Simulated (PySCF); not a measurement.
Geometry:
| atom | x (Å) | y (Å) | z (Å) |
| --- | --- | --- | --- |
| Sn1 | -0.971 | -1.279 | 0.770 |
| Cl2 | -1.081 | -1.711 | 3.049 |
| Cl3 | -1.319 | -3.255 | -0.385 |
| Cl4 | -2.596 | 0.236 | 0.102 |
| N5 | 0.762 | -0.407 | 0.275 |
| Sn6 | 0.886 | 1.260 | -0.838 |
| Cl7 | 3.150 | 1.631 | -1.190 |
| Cl8 | -0.230 | 0.896 | -2.832 |
| Cl9 | -0.037 | 3.133 | 0.170 |
| H10 | 1.560 | -0.582 | 0.884 |

Geometry: PBE0-D3(BJ)/def2-SVP; GIAO absolute shieldings from PySCF 2.14, gas phase, scalar relativity only through the core potential, averaged over equivalent atoms.

At PBE0/pcSseg-1 (def2-TZVP on Sn) (266 basis functions, 70 s wall time on 1 thread of an Intel Xeon 6975P-C, shared host):
```json
{"atoms": "Cl2/Cl3/Cl4/Cl7/Cl8/Cl9", "σ (ppm)": "807.4"}
{"atoms": "N5", "σ (ppm)": "178.2"}
{"atoms": "H10", "σ (ppm)": "29.04"}
```

Problem. Estimate the result of repeating the calculation with KT2/pcSseg-1 (def2-TZVP on Sn).

Solution. 
| atoms | σ at KT2/pcSseg-1 (def2-TZVP on Sn) | change |
| --- | --- | --- |
| Cl2/Cl3/Cl4/Cl7/Cl8/Cl9 | 740.3 | -67.1 |
| N5 | 153.1 | -25.1 |
| H10 | 28.24 | -0.80 |

The largest change is at Cl2/Cl3/Cl4/Cl7/Cl8/Cl9 (chlorine bonded to Sn). Cost: 266 basis functions, 58 s wall time on 1 thread of an Intel Xeon 6975P-C, shared host.

Sn is described by an effective core potential, so it has no shielding of its own here; spin–orbit effects on the atoms bonded to it, which can be large, are absent, and the values of these neighbours are rough. The averaged Cl atoms aren't alike in the static structure (σ from 780 to 831 ppm); the average presumes fast exchange among these sites.
